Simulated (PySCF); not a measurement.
PySCF input for Al(H) cation (AlH), SMILES [AlH] (connectivity only; charge and spin as stated), charge +1, multiplicity 2, ωB97X/def2-TZVPD. The structure is a stationary point at B3LYP-D3(BJ)/def2-TZVPD. The spin state was assumed, not searched.

```python
import numpy as np
from pyscf import gto, scf, dft, lo
from pyscf.data import radii
from pyscf.prop.polarizability import uks as pol

mol = gto.M(
    atom='''
    Al    0.00000000    0.00000000   -0.11595257
    H     0.00000000    0.00000000    1.50738345
    ''',
    basis='def2-TZVPD',
    charge=1,
    spin=1,
    max_memory=1600,
    verbose=4,
)
mf = dft.UKS(mol, xc='wb97x').density_fit(auxbasis='def2-universal-jkfit')
mf.grids.level = 3
mf.conv_tol = 1e-10
mf.max_cycle = 100
mf.kernel()
fine, coarse = mf.grids, dft.Grids(mol).set(level=1).build(with_non0tab=True)
for _ in range(3):  # follow internal instabilities
    mf.grids = coarse
    mo, _, stable, _ = mf.stability(return_status=True, nroots=4)
    mf.grids = fine
    if stable:
        break
    mf.kernel(mf.make_rdm1(mo, mf.mo_occ))
mf.analyze()

dm = mf.make_rdm1()
dma, dmb = (dm[0], dm[1]) if dm.ndim == 3 else (dm / 2, dm / 2)
S, Zs, sl = mol.intor('int1e_ovlp'), mol.atom_charges(), mol.aoslice_by_atom()[:, 2:]
def atom_sum(d, blocks=sl):
    return np.array([d[p0:p1].sum() for p0, p1 in blocks])
pop = {'Mulliken': (atom_sum(np.diag(dma @ S)), atom_sum(np.diag(dmb @ S)))}
for name, c in (('lowdin', lo.orth_ao(mol, 'lowdin', pre_orth_ao=None)), ('meta_lowdin', lo.orth_ao(mol, 'meta_lowdin'))):
    c = S @ c
    pop[name] = (atom_sum(np.diag(c.T @ dma @ c)), atom_sum(np.diag(c.T @ dmb @ c)))

for name, (a, b) in pop.items():
    print(name, 'charges', (Zs - a - b).round(4), 'spin', (a - b).round(4))
PS, RS = (dma + dmb) @ S, (dma - dmb) @ S
mayer = np.array([[(PS[a:b, c:d] * PS[c:d, a:b].T + RS[a:b, c:d] * RS[c:d, a:b].T).sum() for c, d in sl] for a, b in sl])
c = S @ lo.orth_ao(mol, 'lowdin', pre_orth_ao=None)
wa, wb = c.T @ dma @ c, c.T @ dmb @ c
wiberg = np.array([[2 * (wa[a:b, e:f]**2 + wb[a:b, e:f]**2).sum() for e, f in sl] for a, b in sl])
for i in range(mol.natm):
    for j in range(i):
        if max(mayer[i, j], wiberg[i, j]) > 0.1:
            print(f'bond order {mol.atom_symbol(j)}{j + 1}-{mol.atom_symbol(i)}{i + 1}: Mayer {mayer[i, j]:.3f}, Wiberg (Lowdin) {wiberg[i, j]:.3f}')
# multipoles about the centre of nuclear charge
Zn = np.array([gto.charge(mol.atom_pure_symbol(i)) for i in range(mol.natm)])
O = Zn @ mol.atom_coords() / Zn.sum()
R = mol.atom_coords() - O
with mol.with_common_orig(O):
    r, rr = mol.intor('int1e_r'), mol.intor('int1e_rr').reshape(3, 3, mol.nao, mol.nao)
dip = (Zs @ R - np.einsum('xij,ij->x', r, dma + dmb)) * 2.541746473
q2 = np.einsum('a,ax,ay->xy', Zs, R, R) - np.einsum('xyij,ij->xy', rr, dma + dmb)
quad = (1.5 * q2 - 0.5 * np.trace(q2) * np.eye(3)) * 1.3450342
print('dipole / D', dip.round(4), 'traceless quadrupole (Buckingham) / D A', quad.round(4))
# charges fitted to the electrostatic potential on shells of 1.4 to 2.0 van der Waals radii
rv = radii.VDW[Zn]
leb = dft.LebedevGrid.MakeAngularGrid(50)[:, :3]
pts = np.vstack([p for s in (1.4, 1.6, 1.8, 2.0) for i in range(mol.natm) for p in [mol.atom_coord(i) + s * rv[i] * leb]
                 for p in [p[(np.linalg.norm(p[:, None] - mol.atom_coords(), axis=2) >= s * rv - 1e-6).all(1)]]])
A = 1 / np.linalg.norm(pts[:, None] - mol.atom_coords(), axis=2)
V = A @ Zs - np.hstack([np.einsum('gij,ij->g', mol.intor('int1e_grids', grids=p), dma + dmb) for p in np.array_split(pts, 40)])
n = mol.natm
esp = np.linalg.solve(np.block([[A.T @ A, np.ones((n, 1))], [np.ones((1, n)), np.zeros((1, 1))]]), np.r_[A.T @ V, mol.charge])[:n]
print('ESP charges', esp.round(4))
p = pol.Polarizability(mf)
p.max_cycle_cphf = 60
try:
    alpha = p.polarizability()
except RuntimeError as err:
    print('polarisability failed:', err)
```

It prints:

```
PySCF version 2.14.0

[INPUT] verbose = 4
[INPUT] num. atoms = 2
[INPUT] num. electrons = 13
[INPUT] charge = 1
[INPUT] spin (= nelec alpha-beta = 2S) = 1
[INPUT] symmetry False subgroup None
[INPUT] Mole.unit = angstrom
[INPUT] Symbol           X                Y                Z      unit          X                Y                Z       unit  Magmom
[INPUT]  1 Al     0.000000000000   0.000000000000  -0.115952570000 AA    0.000000000000   0.000000000000  -0.219118600739 Bohr   0.0
[INPUT]  2 H      0.000000000000   0.000000000000   1.507383450000 AA    0.000000000000   0.000000000000   2.848541885202 Bohr   0.0

nuclear repulsion = 4.23775709847182
number of shells = 20
number of NR pGTOs = 80
number of NR cGTOs = 52
basis = def2-TZVPD
ecp = {}


[settings echo left out]
init E= -242.768175203009
  alpha nocc = 7  HOMO = -0.196251665791761  LUMO = -0.0267107590900162
  beta  nocc = 6  HOMO = -0.511327414691612  LUMO = -0.196251665791758

WARN: HOMO -0.196251665791761 >= LUMO -0.196251665791758

cycle= 1 E= -242.64162337002  delta_E= 0.127  |g|= 0.142  |ddm|= 0.704
  alpha nocc = 7  HOMO = -0.610932279193095  LUMO = -0.253552163882326
  beta  nocc = 6  HOMO = -0.749305059736576  LUMO = -0.358936998301282
  HOMO = -0.610932279193  LUMO = -0.358936998301  gap/eV = 6.85714
cycle= 2 E= -242.66369335623  delta_E= -0.0221  |g|= 0.0657  |ddm|= 0.387
  alpha nocc = 7  HOMO = -0.601094346968173  LUMO = -0.234138810814234
  beta  nocc = 6  HOMO = -0.73128208438634  LUMO = -0.339492738265685
  HOMO = -0.601094346968  LUMO = -0.339492738266  gap/eV = 7.11854
cycle= 3 E= -242.665442769803  delta_E= -0.00175  |g|= 0.0169  |ddm|= 0.0683
  alpha nocc = 7  HOMO = -0.597282566694805  LUMO = -0.224447213657124
  beta  nocc = 6  HOMO = -0.722169198436903  LUMO = -0.32932767938992
  HOMO = -0.597282566695  LUMO = -0.32932767939  gap/eV = 7.29142
cycle= 4 E= -242.665942497756  delta_E= -0.0005  |g|= 0.00444  |ddm|= 0.0553
  alpha nocc = 7  HOMO = -0.597436211917946  LUMO = -0.224733132425642
  beta  nocc = 6  HOMO = -0.722653157143656  LUMO = -0.329540073659814
  HOMO = -0.597436211918  LUMO = -0.32954007366  gap/eV = 7.28983
cycle= 5 E= -242.666000499445  delta_E= -5.8e-05  |g|= 0.00193  |ddm|= 0.0155
  alpha nocc = 7  HOMO = -0.597602598409702  LUMO = -0.225015664926817
  beta  nocc = 6  HOMO = -0.723217122906178  LUMO = -0.330116313840385
  HOMO = -0.59760259841  LUMO = -0.33011631384  gap/eV = 7.27867
cycle= 6 E= -242.666015652875  delta_E= -1.52e-05  |g|= 0.000742  |ddm|= 0.00833
  alpha nocc = 7  HOMO = -0.59756072761648  LUMO = -0.225079424044446
  beta  nocc = 6  HOMO = -0.723446323216114  LUMO = -0.330413728924366
  HOMO = -0.597560727616  LUMO = -0.330413728924  gap/eV = 7.26944
cycle= 7 E= -242.666018107225  delta_E= -2.45e-06  |g|= 0.000147  |ddm|= 0.00411
  alpha nocc = 7  HOMO = -0.597519023564118  LUMO = -0.225058456431566
  beta  nocc = 6  HOMO = -0.723427631533641  LUMO = -0.330440975085857
  HOMO = -0.597519023564  LUMO = -0.330440975086  gap/eV = 7.26756
cycle= 8 E= -242.666018166856  delta_E= -5.96e-08  |g|= 1.98e-05  |ddm|= 0.000732
  alpha nocc = 7  HOMO = -0.597518699598684  LUMO = -0.225054952234659
  beta  nocc = 6  HOMO = -0.723425110563701  LUMO = -0.330436007277235
  HOMO = -0.597518699599  LUMO = -0.330436007277  gap/eV = 7.26769
cycle= 9 E= -242.666018167559  delta_E= -7.03e-10  |g|= 3.46e-06  |ddm|= 8.91e-05
  alpha nocc = 7  HOMO = -0.597518589771884  LUMO = -0.225055677663677
  beta  nocc = 6  HOMO = -0.723423655510183  LUMO = -0.330437270704577
  HOMO = -0.597518589772  LUMO = -0.330437270705  gap/eV = 7.26765
cycle= 10 E= -242.666018167581  delta_E= -2.19e-11  |g|= 6.33e-07  |ddm|= 1.73e-05
  alpha nocc = 7  HOMO = -0.597518655068132  LUMO = -0.225055792693694
  beta  nocc = 6  HOMO = -0.723423647535377  LUMO = -0.330437319061677
  HOMO = -0.597518655068  LUMO = -0.330437319062  gap/eV = 7.26765
Extra cycle  E= -242.666018167582  delta_E= -1.05e-12  |g|= 2.57e-07  |ddm|= 2.38e-06
converged SCF energy = -242.666018167582  <S^2> = 0.75799078  2S+1 = 2.0079749
tot grids = 8824
uhf_internal: lowest eigs of H = [0.26167499 0.26167963 0.33053434 0.506625  ]
<class 'pyscf.df.df_jk.DFUKS'> wavefunction is stable in the internal stability analysis
**** SCF Summaries ****
Total Energy =                        -242.666018167581910
Nuclear Repulsion Energy =               4.237757098471825
One-electron Energy =                 -341.514364258376872
Two-electron Energy =                   94.610588992323130
Two-electron Coulomb Energy =          113.318703458702956
DFT Exchange-Correlation Energy =      -18.708114466379818
HOMO-LUMO gap [eV] =                     7.267653332808990
**** MO energy ****
                             alpha | beta                alpha | beta
MO #1   energy= -56.3826323898957  | -56.3798371603629  occ= 1 | 1
MO #2   energy= -4.5724226007156   | -4.56951716894823  occ= 1 | 1
MO #3   energy= -3.12322860188293  | -3.12104709339524  occ= 1 | 1
MO #4   energy= -3.12322860188293  | -3.12104709339523  occ= 1 | 1
MO #5   energy= -3.11770858562473  | -3.1119555225482   occ= 1 | 1
MO #6   energy= -0.77231812856706  | -0.723423647535377 occ= 1 | 1
MO #7   energy= -0.597518655068132 | -0.330437319061677 occ= 1 | 0
MO #8   energy= -0.2331343252102   | -0.225055792693694 occ= 0 | 0
MO #9   energy= -0.233134325210199 | -0.225055792693681 occ= 0 | 0
MO #10  energy= -0.109338285063632 | -0.0875702290432177 occ= 0 | 0
MO #11  energy= -0.0883530660186693 | -0.0624091412957295 occ= 0 | 0
MO #12  energy= -0.0483841945008814 | -0.0305858299176571 occ= 0 | 0
MO #13  energy= -0.0483841945008654 | -0.0305858299176491 occ= 0 | 0
MO #14  energy= -0.0406569680113439 | -0.0262749550290923 occ= 0 | 0
MO #15  energy= -0.040656653371643 | -0.0262744133561673 occ= 0 | 0
MO #16  energy= -0.00654399029686559 | 0.0261111041673381 occ= 0 | 0
MO #17  energy= 0.023056306005742  | 0.0740966274589319 occ= 0 | 0
MO #18  energy= 0.0718409402403142 | 0.0832680015139875 occ= 0 | 0
MO #19  energy= 0.0718409402403233 | 0.083268001514005  occ= 0 | 0
MO #20  energy= 0.0823645491637795 | 0.112855212713919  occ= 0 | 0
MO #21  energy= 0.0823645491637901 | 0.112855848491883  occ= 0 | 0
MO #22  energy= 0.107844838673396  | 0.117542639282751  occ= 0 | 0
MO #23  energy= 0.107844938204753  | 0.117542639282753  occ= 0 | 0
MO #24  energy= 0.123596245704691  | 0.133996643636845  occ= 0 | 0
MO #25  energy= 0.172269313250136  | 0.171619785967198  occ= 0 | 0
MO #26  energy= 0.177380739411009  | 0.171952131992809  occ= 0 | 0
MO #27  energy= 0.177380739411013  | 0.17195213199281   occ= 0 | 0
MO #28  energy= 0.322216423628065  | 0.336249585688734  occ= 0 | 0
MO #29  energy= 0.384442961125012  | 0.397293332054135  occ= 0 | 0
MO #30  energy= 0.57736027843593   | 0.564018230459934  occ= 0 | 0
MO #31  energy= 0.577360278801995  | 0.564020051676299  occ= 0 | 0
MO #32  energy= 0.584300477152564  | 0.573424460059628  occ= 0 | 0
MO #33  energy= 0.584300477152578  | 0.573424460059643  occ= 0 | 0
MO #34  energy= 0.618883538927746  | 0.610553643547997  occ= 0 | 0
MO #35  energy= 0.618883538927753  | 0.610553643548013  occ= 0 | 0
MO #36  energy= 0.638148358845372  | 0.649022375621455  occ= 0 | 0
MO #37  energy= 0.638148560601953  | 0.649023158971222  occ= 0 | 0
MO #38  energy= 0.650732250806938  | 0.673777970503286  occ= 0 | 0
MO #39  energy= 0.680242117080983  | 0.696046869270927  occ= 0 | 0
MO #40  energy= 0.680242117080988  | 0.696046869270931  occ= 0 | 0
MO #41  energy= 0.80470303487926   | 0.79553773722982   occ= 0 | 0
MO #42  energy= 1.58535180552208   | 1.61145233100249   occ= 0 | 0
MO #43  energy= 1.58535180552208   | 1.6114523310025    occ= 0 | 0
MO #44  energy= 1.70575710886632   | 1.73180042628867   occ= 0 | 0
MO #45  energy= 1.70575710886633   | 1.73180042628867   occ= 0 | 0
MO #46  energy= 1.82587369352818   | 1.84620218117266   occ= 0 | 0
MO #47  energy= 2.09734802160915   | 2.12165453637352   occ= 0 | 0
MO #48  energy= 2.59392621166185   | 2.63794059676027   occ= 0 | 0
MO #49  energy= 6.50758188766237   | 6.50892285981289   occ= 0 | 0
MO #50  energy= 8.92047134928123   | 8.92619529299659   occ= 0 | 0
MO #51  energy= 8.92047134928124   | 8.92619529299662   occ= 0 | 0
MO #52  energy= 9.1373702347356    | 9.14687110874394   occ= 0 | 0

To work with the spin densities directly, `use mulliken_meta_spin()` only printing them here.

 ** Mulliken spin pop alpha/beta on meta-lowdin orthogonal AOs **
 ** Mulliken Spin Density (per AO)  **
spin_pop of  0 Al 1s        0.00001
spin_pop of  0 Al 2s        0.00011
spin_pop of  0 Al 3s        0.31645
spin_pop of  0 Al 4s        0.00344
spin_pop of  0 Al 5s       -0.00001
spin_pop of  0 Al 6s       -0.00001
spin_pop of  0 Al 2px      -0.00003
spin_pop of  0 Al 2py      -0.00003
spin_pop of  0 Al 2pz       0.00001
spin_pop of  0 Al 3px       0.00002
spin_pop of  0 Al 3py       0.00002
spin_pop of  0 Al 3pz       0.38845
spin_pop of  0 Al 4px       0.00001
spin_pop of  0 Al 4py       0.00001
spin_pop of  0 Al 4pz       0.01068
spin_pop of  0 Al 5px       0.00000
spin_pop of  0 Al 5py       0.00000
spin_pop of  0 Al 5pz       0.00199
spin_pop of  0 Al 6px       0.00001
spin_pop of  0 Al 6py       0.00001
spin_pop of  0 Al 6pz      -0.00000
spin_pop of  0 Al 3dxy     -0.00000
spin_pop of  0 Al 3dyz      0.00000
spin_pop of  0 Al 3dz^2     0.00248
spin_pop of  0 Al 3dxz      0.00000
spin_pop of  0 Al 3dx2-y2   -0.00000
spin_pop of  0 Al 4dxy     -0.00000
spin_pop of  0 Al 4dyz      0.00000
spin_pop of  0 Al 4dz^2     0.00017
spin_pop of  0 Al 4dxz      0.00000
spin_pop of  0 Al 4dx2-y2   -0.00000
spin_pop of  0 Al 5dxy      0.00000
spin_pop of  0 Al 5dyz      0.00000
spin_pop of  0 Al 5dz^2     0.00036
spin_pop of  0 Al 5dxz      0.00000
spin_pop of  0 Al 5dx2-y2    0.00000
spin_pop of  0 Al 4f-3     -0.00000
spin_pop of  0 Al 4f-2      0.00000
spin_pop of  0 Al 4f-1      0.00000
spin_pop of  0 Al 4f+0      0.00002
spin_pop of  0 Al 4f+1      0.00000
spin_pop of  0 Al 4f+2      0.00000
spin_pop of  0 Al 4f+3     -0.00000
spin_pop of  1 H 1s        0.27287
spin_pop of  1 H 2s        0.00056
spin_pop of  1 H 3s        0.00058
spin_pop of  1 H 2px       0.00000
spin_pop of  1 H 2py       0.00000
spin_pop of  1 H 2pz       0.00181
spin_pop of  1 H 3px       0.00000
spin_pop of  1 H 3py       0.00000
spin_pop of  1 H 3pz       0.00004
 ** Mulliken Spin Density (per atom)  **
spin density of  0 Al =      0.72414
spin density of  1 H =      0.27586
 ** Mulliken pop alpha/beta on meta-lowdin orthogonal AOs **
 ** Mulliken pop       alpha | beta **
pop of  0 Al 1s        0.99999 | 0.99999
pop of  0 Al 2s        0.99981 | 0.99970
pop of  0 Al 3s        0.88030 | 0.56385
pop of  0 Al 4s        0.00830 | 0.00486
pop of  0 Al 5s        0.00010 | 0.00011
pop of  0 Al 6s        0.00006 | 0.00007
pop of  0 Al 2px       0.99990 | 0.99993
pop of  0 Al 2py       0.99990 | 0.99993
pop of  0 Al 2pz       0.99994 | 0.99993
pop of  0 Al 3px       0.00005 | 0.00004
pop of  0 Al 3py       0.00005 | 0.00004
pop of  0 Al 3pz       0.45637 | 0.06792
pop of  0 Al 4px       0.00002 | 0.00002
pop of  0 Al 4py       0.00002 | 0.00002
pop of  0 Al 4pz       0.01466 | 0.00398
pop of  0 Al 5px       0.00001 | 0.00001
pop of  0 Al 5py       0.00001 | 0.00001
pop of  0 Al 5pz       0.00251 | 0.00052
pop of  0 Al 6px       0.00002 | 0.00001
pop of  0 Al 6py       0.00002 | 0.00001
pop of  0 Al 6pz       0.00003 | 0.00003
pop of  0 Al 3dxy      0.00000 | 0.00000
pop of  0 Al 3dyz      0.00000 | 0.00000
pop of  0 Al 3dz^2     0.00474 | 0.00227
pop of  0 Al 3dxz      0.00000 | 0.00000
pop of  0 Al 3dx2-y2    0.00000 | 0.00000
pop of  0 Al 4dxy      0.00000 | 0.00000
pop of  0 Al 4dyz      0.00000 | 0.00000
pop of  0 Al 4dz^2     0.00022 | 0.00005
pop of  0 Al 4dxz      0.00000 | 0.00000
pop of  0 Al 4dx2-y2    0.00000 | 0.00000
pop of  0 Al 5dxy      0.00000 | 0.00000
pop of  0 Al 5dyz      0.00000 | 0.00000
pop of  0 Al 5dz^2     0.00063 | 0.00027
pop of  0 Al 5dxz      0.00000 | 0.00000
pop of  0 Al 5dx2-y2    0.00000 | 0.00000
pop of  0 Al 4f-3      0.00000 | 0.00000
pop of  0 Al 4f-2      0.00000 | 0.00000
pop of  0 Al 4f-1      0.00000 | 0.00000
pop of  0 Al 4f+0      0.00006 | 0.00005
pop of  0 Al 4f+1      0.00000 | 0.00000
pop of  0 Al 4f+2      0.00000 | 0.00000
pop of  0 Al 4f+3      0.00000 | 0.00000
pop of  1 H 1s        0.62500 | 0.35213
pop of  1 H 2s        0.00257 | 0.00201
pop of  1 H 3s        0.00059 | 0.00001
pop of  1 H 2px       0.00000 | 0.00000
pop of  1 H 2py       0.00000 | 0.00000
pop of  1 H 2pz       0.00407 | 0.00227
pop of  1 H 3px       0.00000 | 0.00000
pop of  1 H 3py       0.00000 | 0.00000
pop of  1 H 3pz       0.00004 | 0.00000
In total             7.00000 | 6.00000
 [note: PySCF takes these on meta-Lowdin orbitals]
 ** Mulliken atomic charges   ( Nelec_alpha | Nelec_beta ) **
charge of  0Al =      0.98869  (     6.36772      5.64358 )
charge of  1H =      0.01131  (     0.63228      0.35642 )

WARN: System has nonzero charge 1; the dipole moment is origin-dependent.
Location of origin: [0. 0. 0.]

Dipole moment(X, Y, Z, Debye):  0.00000,  0.00000, -0.56437
Mulliken charges [0.9265 0.0735] spin [0.7008 0.2992]
lowdin charges [ 1.1372 -0.1372] spin [0.7572 0.2428]
meta_lowdin charges [0.9887 0.0113] spin [0.7241 0.2759]
bond order Al1-H2: Mayer 0.831, Wiberg (Lowdin) 1.180
dipole / D [ 0.      0.     -0.5644] traceless quadrupole (Buckingham) / D A [[ 0.8236 -0.     -0.    ]
 [-0.      0.8236 -0.    ]
 [-0.     -0.     -1.6472]]
ESP charges [ 1.0206 -0.0206]
Isotropic polarizability 26.1069722149
Polarizability anisotropy 4.04950068434
```

Self-consistency was reached.

Cost: roughly 4 core-seconds.
